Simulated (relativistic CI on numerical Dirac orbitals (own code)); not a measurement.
Radial parameters of Sg XXXVI

Method of calculation: Dirac-Coulomb-Breit CI, separate exchange-only KLI orbitals for each configuration, model QED (radiative potential, 1s self-energy scaled to tabulated hydrogen-like ionisation energies), unscaled Slater integrals (own radial code, finite nucleus).

Slater integrals F^k, G^k are unscaled and averaged over j, outside the closed core [Kr] 4d10 4f14; ζ comes from projecting the Hamiltonian with its Breit term on Σ l·s of the shell.

- 5s²5p⁶5d³: F^2(5d,5d) = 180210, F^4(5d,5d) = 124980, ζ(5d) = 92178 cm⁻¹; <r>(5d) = 0.5747, <r^2>(5d) = 0.3716 (bohr units).
- 5s²5p⁶5d²5f: F^2(5d,5d) = 180190, F^4(5d,5d) = 124960, ζ(5d) = 92370, F^2(5d,5f) = 172500, F^4(5d,5f) = 118400, G^1(5d,5f) = 212560, G^3(5d,5f) = 137500, G^5(5d,5f) = 101050, ζ(5f) = 16555 cm⁻¹; <r>(5d) = 0.5747, <r^2>(5d) = 0.3716, <r>(5f) = 0.6064, <r^2>(5f) = 0.4169 (bohr units).
- 5s²5p⁵5d⁴: ζ(5p) = 919580, F^2(5d,5d) = 180280, F^4(5d,5d) = 125030, F^2(5p,5d) = 185560, G^1(5p,5d) = 228380, G^3(5p,5d) = 146310, ζ(5d) = 92492 cm⁻¹; <r>(5p) = 0.5293, <r^2>(5p) = 0.3143, <r>(5d) = 0.5744, <r^2>(5d) = 0.3712 (bohr units).

Q: Give the Racah parameters of the d shell in 5s²5p⁶5d³.

A: B = F²/49 − 5F⁴/441 = 2261 cm⁻¹ and C = 35F⁴/441 = 9919 cm⁻¹.

Averages of the first 10 configurations, taken without configuration mixing, which lowers the lowest level and can move excited configurations by several eV; other configurations of the list can lie among them:

```csv
Configuration,Parity,States,Average energy above the lowest level (eV)
5s²5p⁶5d³,even,120,53.6
5s²5p⁶5d²5f,odd,630,256.4
5s²5p⁵5d⁴,odd,1260,279.6
5s²5p⁶5d²5g,even,810,440.5
5s²5p⁶5d²6s,even,90,300.4
5s5p⁶5d⁴,even,420,499.6
5s²5p⁶5d5f6s,odd,280,504.4
5s²5p⁶5d²6p,odd,270,396.9
5s5p⁶5d³5f,odd,3360,701.1
5s²5p⁶5d5f5g,odd,2520,643.7
```

The calculation behind this took 4.9 s of wall time on one thread of Intel Xeon Platinum 8488C (Sapphire Rapids). The host was shared, so the time is rough.
